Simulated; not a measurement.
Results of a calculation; reference values are marked as such.
All-electron atom: neutral livermorium in [Rn] 5f14 6d10 7s1 7p4 7d1 (a chosen configuration; the ground configuration is not known). Code: a radial shooting solver on a logarithmic mesh with Libxc functionals. Model: Dirac Kohn-Sham, PBE, spin-unpolarised, spherical densities, finite nucleus; open shells are shared between the two j in proportion to 2j + 1; Fermi nuclear charge, rms radius 6.12 fm (estimated from 0.836 A^(1/3) + 0.57 fm).

Normalised radial functions P(r) = r R(r) (large component), r in bohr:

| r | 6d5/2 |
|---|---|
| 0.001246 | 0.0000 |
| 0.001771 | 0.0001 |
| 0.002518 | 0.0003 |
| 0.003581 | 0.0007 |
| 0.005091 | 0.0019 |
| 0.007298 | 0.0049 |
| 0.01038 | 0.0120 |
| 0.01475 | 0.0279 |
| 0.02098 | 0.0606 |
| 0.02983 | 0.1188 |
| 0.04242 | 0.1994 |
| 0.06031 | 0.2600 |
| 0.08576 | 0.2026 |
| 0.1219 | -0.0462 |
| 0.1734 | -0.3238 |
| 0.2465 | -0.2244 |
| 0.3506 | 0.2912 |
| 0.4985 | 0.4810 |
| 0.7088 | -0.1267 |
| 1.008 | -0.8425 |
| 1.433 | -0.9263 |
| 2.054 | -0.5304 |
| 2.921 | -0.1786 |
| 4.153 | -0.0325 |
| 5.905 | -0.0026 |
| 8.396 | -0.0001 |
| 11.94 | 0.0000 |
| 16.98 | 0.0000 |
| 24.14 | 0.0000 |

6d5/2: eigenvalue -29.375 eV, 3 radial nodes at r = 0.116, 0.291, 0.672 bohr, <r> = 1.44 bohr, 90 % of the charge inside 2.11 bohr.

Run time: the calculation behind this took 0.37 s (wall time) on one thread (processor not recorded).
